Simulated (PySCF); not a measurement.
[C8H10F]+, charge +1

Geometry:
| atom | x (Å) | y (Å) | z (Å) |
| --- | --- | --- | --- |
| C1 | 3.264 | -0.495 | -0.903 |
| C2 | 2.290 | -0.026 | 0.008 |
| C3 | 1.425 | 0.367 | 0.786 |
| C4 | 0.707 | 1.144 | 1.831 |
| C5 | -0.104 | 0.071 | 1.253 |
| C6 | -1.100 | 0.305 | 0.240 |
| C7 | -2.040 | -0.596 | -0.085 |
| C8 | -3.106 | -0.337 | -1.081 |
| F9 | -2.928 | 0.859 | -1.712 |
| H10 | 2.791 | -1.183 | -1.610 |
| H11 | 4.068 | -1.022 | -0.387 |
| H12 | 3.666 | 0.337 | -1.485 |
| H13 | 0.495 | 2.169 | 1.550 |
| H14 | 1.112 | 1.023 | 2.827 |
| H15 | -0.155 | -0.879 | 1.777 |
| H16 | -1.094 | 1.267 | -0.255 |
| H17 | -2.089 | -1.564 | 0.396 |
| H18 | -3.119 | -1.119 | -1.852 |
| H19 | -4.093 | -0.312 | -0.597 |

Total charge +1.

Theory: GIAO PBE0/pcSseg-1 magnetisability, rotational g tensor and spin-rotation constants, non-relativistic, gas phase in PySCF. Geometry: GFN2-xTB.

The bonding changed while the geometry was optimised; results refer to the coordinates, not to the name. For an ion the centre-of-mass motion in the field is neglected.

Problem. Give the nuclear spin-rotation constants along the inertial axes (H = +C I·J) beside the isotropic shieldings.

Solution. Rotational constants 2.6685, 0.7207, 0.6306 GHz. A star marks the isotopologue with that one atom substituted, in its own axes.
```tsv
atom	isotope	Caa (kHz)	Cbb (kHz)	Ccc (kHz)	mean (kHz)	σ (ppm)
F9	19F	0.372	0.097	0.318	0.263	424.4
H10	1H	-0.218	-0.036	-0.063	-0.106	28.3
H11	1H	-0.044	-0.084	-0.054	-0.061	28.0
H12	1H	-0.302	-0.067	-0.011	-0.127	28.1
H13	1H	-0.294	-0.088	0.014	-0.123	27.4
H14	1H	-0.178	-0.021	-0.073	-0.091	27.4
H15	1H	-0.297	-0.084	0.032	-0.116	25.5
H16	1H	-0.287	-0.089	0.049	-0.109	24.9
H17	1H	-0.289	-0.093	0.059	-0.108	24.2
H18	1H	-0.239	0.011	-0.057	-0.095	25.9
H19	1H	0.019	-0.035	-0.078	-0.031	25.8
C1	13C*	0.337	0.093	0.088	0.173	171.1
C2	13C*	1.201	0.275	0.325	0.600	-37.6
C3	13C*	0.582	0.072	0.162	0.272	132.4
C4	13C*	0.429	0.134	0.127	0.230	137.5
C5	13C*	0.725	0.133	0.213	0.357	84.0
C6	13C*	0.897	0.138	0.262	0.432	53.4
C7	13C*	1.036	0.155	0.320	0.503	16.1
C8	13C*	0.737	0.182	0.118	0.346	100.8
```
For the geometry as given, no vibrational averaging.

Timing: the PySCF run behind this (19 atoms in its input) needed 40 s on one thread of Arm Neoverse V1, with a peak memory of 1 GiB. The host was shared, so the time is rough.
